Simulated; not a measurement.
Someone meant to run HF/3-21G on CH7FN3Nb (SMILES C[N]=[Nb]([NH2])([NH2])[F]), singlet, at a GFN2-xTB geometry (such geometries of metal compounds can be far from the true shape) (all electrons, no relativity).

The input:
Input:
```yaml
crystal:
  periodic: [false, false, false]
  atoms:
    - {symbol: Nb, position_ang: [-0.15784722, 0.09029390, 0.26531268]}
    - {symbol: N, position_ang: [0.80800727, -0.49432567, -1.09655918]}
    - {symbol: C, position_ang: [1.67131531, -1.04679827, -2.06774546]}
    - {symbol: H, position_ang: [1.34897868, -0.76363955, -3.07638902]}
    - {symbol: H, position_ang: [2.69647913, -0.68563531, -1.91255176]}
    - {symbol: H, position_ang: [1.67415209, -2.14236731, -1.99362600]}
    - {symbol: F, position_ang: [0.42517029, -0.56858093, 1.94845894]}
    - {symbol: N, position_ang: [-1.97513030, -0.51118664, -0.21889167]}
    - {symbol: H, position_ang: [-2.77729967, -0.27823852, 0.37152640]}
    - {symbol: H, position_ang: [-2.31958734, -1.04568755, -1.01353813]}
    - {symbol: N, position_ang: [0.01578584, 2.04972426, 0.09398888]}
    - {symbol: H, position_ang: [0.53390688, 2.62606565, -0.56572682]}
    - {symbol: H, position_ang: [-0.47995758, 2.67598743, 0.73306189]}
basis:
  gaussian:
    orbitals: 3-21G.json
hamiltonian:
  xc: hf
magnetization: {spin_polarized: true, initial_magnetization: 2}
```
The basis file holds 3-21G in the JSON format of the Basis Set Exchange.

Output, abridged:

```
Functional definition: HF
1213 factors; integrals over basis functions are off by at most 1.0e-3 eV
mean field evaluation 1: about -109894.0825 eV, gradient 3.8e1 eV
mean field evaluation 2: about -109894.0814 eV, gradient 3.8e1 eV
mean field evaluation 4: about -109901.5015 eV, gradient 5.0e0 eV
mean field evaluation 8: about -109903.7582 eV, gradient 9.6e-1 eV
mean field evaluation 16: about -109903.8126 eV, gradient 6.0e-2 eV
mean field evaluation 32: about -109904.0246 eV, gradient 1.8e-1 eV
mean field evaluation 64: about -109903.9905 eV, gradient 1.2e-1 eV
mean field evaluation 96: about -109903.8721 eV, gradient 2.7e-1 eV
mean field evaluation 128: about -109903.5335 eV, gradient 7.4e-1 eV
mean field evaluation 160: about -109901.9991 eV, gradient 5.2e-1 eV
mean field evaluation 192: about -109903.7612 eV, gradient 3.4e-1 eV
mean field evaluation 224: about -109902.5789 eV, gradient 1.1e0 eV
mean field evaluation 256: about -109901.7617 eV, gradient 3.8e0 eV
mean field evaluation 288: about -109901.7871 eV, gradient 1.4e0 eV
mean field evaluation 320: about -109899.6867 eV, gradient 7.6e0 eV
mean field evaluation 352: about -109904.0116 eV, gradient 4.3e-1 eV
mean field evaluation 384: about -109903.9122 eV, gradient 9.8e-1 eV
mean field -109904.03044879 eV, -4038.8986233657 hartree, gradient 4.4e-6 eV, S^2 2.015196; 3 other end points of the search recorded, 0 dependent functions left out
reference -109904.03044879 eV, -4038.8986233657 hartree; 43, 41 occupied and 55, 57 virtual orbitals, 1213 factors
Total energy: -109904.03044879 eV, -4038.8986233657 hartree
```

Task: Find the mistake and give the fix.

Result: 2 unpaired electrons were typed, another state of the same parity. The run ends without an error, but with the wrong result: -4038.89862 Eh against -4038.97967 Eh for the correct input (50.86 kcal/mol). Signs: <S^2> 2.02 in place of 0.00. Mend: 0.
```diff
   xc: hf
-magnetization: {spin_polarized: true, initial_magnetization: 2}
```
